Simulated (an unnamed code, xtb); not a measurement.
PBE against PBE0 for C2H10OSi2 (SMILES OC[SiH2]C[SiH3]), multiplicity 1. Each level is taken at its own relaxed geometries (xtb for GFN2-xTB; the unnamed code for the rest; where no basis is named, def2-TZVP; DFT functionals carry a dispersion term only where D3 is named).

The structure compared is the lowest at PBE0 among those that both levels reach and that pass the checks made (modes over 15 cm⁻¹, clear bonding, no singlet with degenerate open orbitals and, where defined, T1 under 0.022 for singlets or 0.03 for open shells and <S²> within 0.1 of the pure value). Its geometry at PBE:

```xyz
15

O     -3.0768    -0.2783     0.1772
C     -1.7780     0.1225    -0.2983
Si    -0.4127    -0.2723     0.9703
C      1.2630     0.4617     0.5035
Si     2.0049    -0.1848    -1.1043
H     -3.2151     0.1402     1.0444
H     -1.6115    -0.4397    -1.2298
H     -1.7604     1.1955    -0.5762
H     -0.8840     0.3015     2.2790
H     -0.2942    -1.7545     1.1428
H      1.1702     1.5583     0.4378
H      1.9722     0.2517     1.3215
H      2.1718    -1.6702    -1.0398
H      1.1074     0.1363    -2.2590
H      3.3430     0.4320    -1.3691
```
Charge 0, spin multiplicity 1.

```tsv
quantity	GFN2-xTB	PBE	PBE0
mean C–H bond (Å)	1.092	1.104	…
mean C–Si bond (Å)	1.903	1.893	…
mean O–C bond (Å)	1.423	1.440	…
mean O–H bond (Å)	0.962	0.973	…
mean Si–H bond (Å)	1.468	1.498	…
highest mode (cm⁻¹)	3566	3683	…
harmonic zero-point energy (kcal/mol)	67.34	67.39	…
```

**Question.** Estimate the withheld PBE0 values from the levels shown.

**Answer.** 
- mean C–H bond (Å), PBE0: 1.096
- mean C–Si bond (Å), PBE0: 1.880
- mean O–C bond (Å), PBE0: 1.422
- mean O–H bond (Å), PBE0: 0.961
- mean Si–H bond (Å), PBE0: 1.489
- highest mode (cm⁻¹), PBE0: 3856
- harmonic zero-point energy (kcal/mol), PBE0: 69.62

PBE − PBE0: mean C–H bond (Å) +0.007; mean C–Si bond (Å) +0.012; mean O–C bond (Å) +0.018; mean O–H bond (Å) +0.012; mean Si–H bond (Å) +0.009; highest mode (cm⁻¹) -173; harmonic zero-point energy (kcal/mol) -2.23.

The ab initio and DFT runs are restricted. Only some starts were tried; other isomers or loose complexes may lie lower. Modes are matched by rank, not by symmetry. 

PBE0 is itself an approximate functional, so these are differences between two approximations. Differences are taken before rounding.
Bonds are judged by distance (1.2 times the sum of covalent radii, 1.32 for bridging hydrogen, 1.5 where pieces are held stiffly; atoms across a flat four-ring of two O, N, S or halogen bridges, and doubly bridged s-block atoms, are not joined).
